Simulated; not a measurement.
```yaml
crystal:
  periodic: [false, false, false]
  atoms:
    - {symbol: C, position_ang: [-1.244177, -0.758268, 1.220927]}
    - {symbol: O, position_ang: [-0.089656, -0.034217, 0.837296]}
    - {symbol: C, position_ang: [0.074334, 0.079509, -0.508488]}
    - {symbol: F, position_ang: [-0.892590, 0.879633, -1.067459]}
    - {symbol: C, position_ang: [1.440787, 0.701475, -0.759185]}
    - {symbol: F, position_ang: [1.693649, 0.685733, -2.087586]}
    - {symbol: F, position_ang: [1.463897, 1.979253, -0.341520]}
    - {symbol: H, position_ang: [-1.248849, -1.753040, 0.759558]}
    - {symbol: H, position_ang: [-1.203165, -0.862636, 2.303359]}
    - {symbol: H, position_ang: [-2.154470, -0.223782, 0.939948]}
    - {symbol: H, position_ang: [0.010542, -0.891905, -1.022401]}
    - {symbol: D, position_ang: [2.226696, 0.143045, -0.240549]}
basis:
  gaussian: {orbitals: def2-TZVPD}
hamiltonian: {xc: {name: BHLYP}}
accuracy: high
output: {forces: true}
```

```sh
$ dft run in.yaml --threads 8 --pin off --events-out ev --progress --plain --max-ram 18278MiB
```

Output, abridged:

```
Error: YAML parse error: error: line 15 column 16: `D` is not an element symbol (H … Og, case-exact)
13 |     - {symbol: H, position_ang: [-2.154470, -0.223782, 0.939948]}
14 |     - {symbol: H, position_ang: [0.010542, -0.891905, -1.022401]}
15 |     - {symbol: D, position_ang: [2.226696, 0.143045, -0.240549]}
16 | basis:
17 |   gaussian: {orbitals: def2-TZVPD}
```

In this input an element symbol is wrong. The program refused the input.
